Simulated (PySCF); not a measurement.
Successive ionisation energies of one element at GMP2 (screened spin-orbit), starting from the ion with 46 electrons. Calculated with PySCF 2.14, two-component X2C-1e (Gaussian nucleus, no Breit or QED terms), each ion in its own even-tempered basis; GMP2 freezes the deep shells of the larger ions and drops the highest virtual spinors; eV.

2031.5, 2092.8, 2158.0, 2226.7, 2292.6, 2357.2, 2469.9, 2536.4, 2608.4, 2675.5, 2937.7, 3003.8

Question: Which element is it?

Answer: Radon (Rn, Z = 86); the list starts at Rn(40+). The hydrogenic estimate 13.606 eV × (q + 1)²/n² with q = 40 and n = 4 gives 1429.4 eV for the first entry, a lower bound because the other electrons screen the nucleus only in part.
